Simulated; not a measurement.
Reactions of C2H6SSi (`C=C[SiH2]S`).

Calculated with an electronic-structure code (gas phase, PBE0-D4/def2-TZVP geometries, no zero-point term in ΔE). CCSD(T)/CBS adds triple-zeta CCSD(T) − MP2 to the extrapolated MP2 energy (def2 sets, frozen cores). This one scheme is used for every species. Functionals use def2-TZVPP. Elements past krypton have def2 core potentials. For As, Sn outer-core shells are correlated without core-valence functions, which leaves a few kJ/mol of doubt a bond. Scalar relativity is left out up to krypton. One conformer a species, not always the lowest.

```
                                                                   reaction  ωB97M-V (kcal/mol)  CCSD(T)/CBS(def2) (kcal/mol)
                                    `C=C[SiH2]S` + NH₃ → `N[SiH2]S` + `C=C`               -11.4                         -11.0
                          `C=C[SiH2]S` + `[AsH3]` → `C=C[SiH2][AsH2]` + H₂S                 7.5                           6.8
`C=C[SiH2]S` + `C[SiH2][SiH2][AsH2]` → `C=C[SiH2][AsH2]` + `C[SiH2][SiH2]S`                 1.6                           1.7
                                  `C=C[SiH2]S` + `BN` → `BN[SiH2]C=C` + H₂S                 4.2                           3.8
                `C=C[SiH2]S` + `BN(C)[SiH3]` → `BN([SiH3])CC=C` + `[SiH3]S`                 7.5                           7.5
                              `C=C[SiH2]S` + `CNC` → `CN(C)[SiH2]S` + `C=C`               -13.3                         -13.4
                      `C=C[SiH2]S` + `O[SiH2]F` → `C=CO[SiH2]F` + `[SiH3]S`                16.9                          18.4
                                    `C=C[SiH2]S` + NH₃ → `C=C[SiH2]N` + H₂S                 2.9                           3.6
               `C=C[SiH2]S` + `SC[O][SnH3]` → `SCO[SiH2]S` + `C=[CH][SnH3]`               -11.3                         -10.9
                                `C=C[SiH2]S` + `OCS` → `SCO[SiH2]S` + `C=C`               -24.5                         -24.5
```

Largest T1 diagnostic: 0.014, for `SC[O][SnH3]`.

Wall times of runs on species here (3 to 16 atoms): PBE0-D4/def2-TZVPP single point (23 runs), 0.25 to 6.5 s each; B97M-V/def2-TZVPP single point (17 runs), 0.55 to 21 s each; wB97M-V/def2-TZVPP single point (23 runs), 0.7 to 27 s each; PBE0-D4/def2-TZVP relaxation (23 runs), 0.6 s to 2.9 min each; PBE0-D4/def2-TZVP vibrational analysis (17 runs), 2.9 s to 5.3 min each; CCSD(T)/def2-TZVPP single point (23 runs), 0.3 s to 14 min each. They ran on 2 to 4 threads of various AMD EPYC, Arm Neoverse and Intel Xeon processors (where recorded). Some hosts were shared with other jobs. The program was a development build.
